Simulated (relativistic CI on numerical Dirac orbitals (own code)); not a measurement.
Method of calculation: Dirac-Coulomb-Breit CI, KLI orbitals optimised for each configuration, model QED, unscaled Slater integrals (own radial code, finite nucleus).

Configurations in the expansion (outside the closed core [Ne]): 3s2.3p2, 3s2.3p.3d, 3s.3p3, 3s2.3d2, 3p4, 3s.3p2.3d, 3p2.3d2, 3s.3p.3d2, 3p3.3d, 3s2.3d.4s, 3s2.3p.4s, 3s2.3d.4p, 3s2.3p.4p, 3s.3p.3d.4s, 3s2.3p.4d, 3s2.3p.4f, 3p3.4s, 3s.3p.3d.4p, 3s.3p2.4s, 3p3.4p, 3s2.4s2, 3p2.3d.4s, 3s.3p2.4p, 3s2.3p.5s, 3s2.4s.4p, 3p2.3d.4p, 3s.3p2.4d, 3s2.3p.5p, 3s.3p2.4f, 3s2.3p.5d, 3s2.4p2, 3s2.3p.5f, 3s2.3p.5g, 3s.3p.4s2, 3s2.3p.6s, 3s.3p.4s.4p. Levels of other configurations are missing.

At this charge energies of transitions that change n are usually good to better than 1 %, and those within a shell (Δn = 0) to a few per cent.

Outline of the computed level scheme of Ts CIV. Lowest level of each configuration: 3s2.3p2 3P_0 at 0.00 eV; 3s.3p3 3P°_2 at 4200.55 eV; 3s2.3p.3d 3F°_2 at 4259.79 eV; 3s.3p2.3d 3D_1 at 4601.69 eV; 3p4 3P_2 at 8469.34 eV; 3s2.3d2 3F_2 at 8664.40 eV; 3s.3p.3d2 5G°_2 at 8818.88 eV.

Some strong electric-dipole decays among the lowest 45 levels: 3s2.3d2 3P_0 → 3s2.3p.3d 3D°_1 (9.3e+14 s⁻¹); 3s2.3d2 3F_2 → 3s2.3p.3d 3D°_1 (6.0e+14 s⁻¹); 3s2.3p.3d 3D°_1 → 3s2.3p2 3P_0 (5.6e+14 s⁻¹); 3s.3p2.3d 3D_1 → 3s.3p3 1P°_1 (5.4e+14 s⁻¹); 3s2.3p.3d 3P°_1 → 3s2.3p2 3P_1 (4.7e+14 s⁻¹); 3s2.3p.3d 3D°_2 → 3s2.3p2 1D_2 (4.4e+14 s⁻¹); 3s2.3p.3d 3P°_0 → 3s2.3p2 3P_1 (3.9e+14 s⁻¹); 3s.3p2.3d 3P_0 → 3s.3p3 1P°_1 (3.9e+14 s⁻¹).

LS names give the leading component of a level, which can be under half, so a name can repeat, a term be missing and a line seem to break the LS rules.

Time and hardware: the run behind this took 3.9 s of wall time on one thread (processor not recorded).
